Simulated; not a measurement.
Yb III, configuration [Xe] 4f14 (the NIST ground configuration). Method: non-relativistic Kohn-Sham, r2SCAN, spin-polarised, spherical densities, point nucleus; meta-GGA in the generalised Kohn-Sham scheme; relativity is left out, which matters for an element this heavy; computed with a radial shooting solver on a logarithmic mesh with Libxc functionals.

Normalised radial functions P(r) = r R(r), r in bohr:

r              5s       5p
0.002913   0.0788   0.0046
0.003337   0.0875   0.0060
0.003854   0.0972   0.0078
0.004415   0.1067   0.0100
0.005099   0.1168   0.0131
0.005842   0.1262   0.0167
0.006747   0.1354   0.0216
0.007729   0.1429   0.0273
0.008927   0.1489   0.0349
0.01023    0.1517   0.0438
0.01181    0.1508   0.0551
0.01353    0.1450   0.0680
0.01563    0.1325   0.0840
0.0179     0.1135   0.1013
0.02068    0.0849   0.1218
0.02369    0.0494   0.1426
0.02736    0.0031   0.1651
0.03134   -0.0474   0.1852
0.0362    -0.1050   0.2028
0.04147   -0.1586   0.2129
0.0479    -0.2077   0.2129
0.05487   -0.2391   0.1990
0.06337   -0.2473   0.1656
0.0726    -0.2239   0.1144
0.08385   -0.1613   0.0397
0.09607   -0.0678  -0.0461
0.1109     0.0579  -0.1437
0.1271     0.1837  -0.2284
0.1468     0.2965  -0.2914
0.1682     0.3543  -0.3077
0.1942     0.3372  -0.2642
0.2225     0.2356  -0.1621
0.257      0.0486  -0.0008
0.2944    -0.1687   0.1754
0.34      -0.3833   0.3452
0.3896    -0.5113   0.4471
0.4499    -0.5167   0.4563
0.5154    -0.3819   0.3573
0.5953    -0.1129   0.1504
0.682      0.2089  -0.1080
0.7876     0.5507  -0.3998
0.9024     0.8139  -0.6470
1.042      0.9829  -0.8383
1.194      1.0226  -0.9301
1.379      0.9497  -0.9298
1.58       0.8032  -0.8504
1.824      0.6091  -0.7088
2.09       0.4263  -0.5495
2.414      0.2621  -0.3830
2.766      0.1477  -0.2482
3.194      0.0704  -0.1407
3.659      0.0304  -0.0736
4.226      0.0106  -0.0324
4.842      0.0033  -0.0129

5s: eigenvalue -61.113 eV, 4 radial nodes at r = 0.0276, 0.104, 0.265, 0.626 bohr, <r> = 1.32 bohr, 90 % of the charge inside 1.91 bohr. 5p: eigenvalue -40.867 eV, 3 radial nodes at r = 0.0895, 0.257, 0.646 bohr, <r> = 1.49 bohr, 90 % of the charge inside 2.19 bohr.

The calculation behind this needed 0.6 s of wall time on one thread (processor not recorded).
